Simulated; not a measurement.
Species: Rg1.5+. Configuration: [Rn] 5f14 7s(up 0.5, down 0.5) 6d(up 4.25, down 4.25) (fractional occupations, a model configuration).

Calculated with a radial shooting solver on a logarithmic mesh with Libxc functionals: scalar-relativistic Kohn-Sham, SCAN, spin-polarised, spherical densities, finite nucleus; meta-GGA in the generalised Kohn-Sham scheme; Fermi nuclear charge, rms radius 6.05 fm (estimated from 0.836 A^(1/3) + 0.57 fm).

Energy parts (hartree):
| part | energy |
|---|---|
| total | -45787.2647 |
| kinetic | 60120.3526 |
| electron-nucleus | -121543.0747 |
| Hartree | 16306.7550 |
| exchange-correlation | -671.2976 |

Orbitals (lengths in bohr, moments of r in powers of bohr; r(max) is where P^2 peaks; r(90%) holds 90 % of the orbital's charge):
orbital  occ.  eigenvalue (hartree)  r(90%)    r(max)   <1/r>
1s          2             -6896.982  0.0190  0.005400   182.8
2s          2             -1399.680  0.0663   0.03490   43.19
2p          6             -1058.535  0.0692   0.03223   31.00
3s          2             -375.0743   0.161    0.1009   15.42
3p          6             -283.7445   0.178    0.1091   12.13
3d         10             -227.0258   0.169   0.09054   10.92
4s          2             -107.1241   0.333    0.2238   6.732
4p          6             -77.52456   0.376    0.2495   5.510
4d         10             -55.84278   0.397    0.2524   4.927
4f         14             -35.60421   0.390    0.2133   4.564
5s          2             -27.78927   0.649    0.4471   3.171
5p          6             -18.02234   0.753    0.5113   2.611
5d         10             -10.15090   0.866    0.5618   2.231
5f         14              -2.95012    1.10    0.6242   1.783
6s          2              -5.20680    1.34    0.8937   1.429
6p          6              -2.66730    1.71     1.085   1.092
6d        8.5              -0.80248    2.59     1.421  0.7424
7s          1              -0.81618    3.34     2.074  0.5435

The highest occupied level is 6d at -21.837 eV. Summed over all electrons, <r^2> = 64.81 bohr^2, which gives a Langevin (diamagnetic) susceptibility term of -51.3 x 10^-6 cm^3/mol. The density falls to 0.001 e/bohr^3 at r = 3.91 bohr. The electron density at the nucleus is 3.695e+07 e/bohr^3 (large components only).

Timing: the calculation behind this needed 0.45 s on one thread (processor not recorded).
